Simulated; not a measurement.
Species: Rn. Configuration: [Rn]. Calculated with a radial shooting solver on a logarithmic mesh with Libxc functionals: scalar-relativistic Kohn-Sham, revPBE, spin-polarised, spherical densities, point nucleus.

Unscreened Slater integrals over Kohn-Sham orbitals (hartree). They are taken over the spin-up orbitals.

integral      value
F0(6p,6p)   0.36500
F2(6p,6p)   0.19546
F0(6p,6s)   0.40995
G1(6p,6s)   0.24639
F0(6p,5d)   0.45549
F2(6p,5d)   0.13797
G1(6p,5d)  0.045279
G3(6p,5d)  0.040332
F0(6p,5p)   0.46536
F2(6p,5p)   0.11003
G0(6p,5p)  0.017836
G2(6p,5p)  0.024284
F0(6s,6s)   0.48293
F0(6s,5d)   0.57416
G2(6s,5d)   0.10682
F0(6s,5p)   0.59371
G1(6s,5p)  0.046941
F0(5d,5d)   0.83707
F2(5d,5d)   0.44178
F4(5d,5d)   0.29804
F0(5d,5p)   0.91739
F2(5d,5p)   0.47300
G1(5d,5p)   0.58351
G3(5d,5p)   0.36583
F0(5p,5p)    1.0316
F2(5p,5p)   0.55751

The calculation behind this needed 0.35 s of wall time on one thread (processor not recorded).
